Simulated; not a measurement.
Values are calculated unless marked as measured or tabulated.
Q: The mean radii <r> (bohr) of the occupied orbitals of an atom or ion are listed with their occupations. Code: a radial shooting solver on a logarithmic mesh with Libxc functionals. Model: Dirac Kohn-Sham, LB94 model potential, spin-unpolarised, spherical densities, finite nucleus; Fermi nuclear charge, rms radius of each element as measured or else 0.836 A^(1/3) + 0.57 fm.

| orbital | occ. | <r> |
|---|---|---|
| 1s1/2 | 2 | 0.01321 |
| 2s1/2 | 2 | 0.05414 |
| 2p1/2 | 2 | 0.04363 |
| 2p3/2 | 4 | 0.05385 |
| 3s1/2 | 2 | 0.1339 |
| 3p1/2 | 2 | 0.1245 |
| 3p3/2 | 2 | 0.1401 |

Name the element and its charge. Open shells, if any, fill j = l - 1/2 first.

A: Z = 94, plutonium, charge +78: Pu78+ in [Ne] 3s2 3p4. The 1s radius gives Z: for a bare nucleus <r> = (2 gamma + 1)/(2Z) with gamma = sqrt(1 - (Z/c)^2), 0.01306 bohr for Z = 94, and screening makes it slightly larger (0.01321 here). The occupations add up to 16, and the charge is Z minus that.

The calculation behind this needed 0.06 s (wall time) on one thread (processor not recorded).
